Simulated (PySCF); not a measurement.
Gas-phase reaction: 2 Si2O2 + 6 H2O + 2 C3H8O (1-propanol) → 3 Si(OH)3OCH3 + (CH3)3SiH

Computed with PySCF and rigid-rotor harmonic-oscillator thermochemistry at 1 bar. † marks an energy on the PBE0/def2-TZVP geometry and frequencies; other levels use their own. 6-31G* has spherical d functions here. All species are closed-shell singlets. B3LYP is the form with VWN-RPA correlation. Si2O2, Si(OH)3OCH3: computed as isolated molecules; such fragments, hydroxides, amides, oligomers or adducts are transient or little studied in the gas.

B3LYP/6-31G* gives ΔH°(298 K) = -1281 kJ.

Question: What do ωB97M-V/def2-TZVP†, HF/def2-TZVP†, B3LYP/def2-TZVP† give?

Answer: ωB97M-V/def2-TZVP†: -1281 kJ; HF/def2-TZVP†: -1371 kJ; B3LYP/def2-TZVP†: -1242 kJ. For scale, ΔH°(298 K) is -1281 kJ at this level, -1281 kJ at ωB97M-V/def2-TZVP†, and runs from -1387 to -1142 kJ over the 18 levels computed († marks an energy on the PBE0/def2-TZVP geometry).
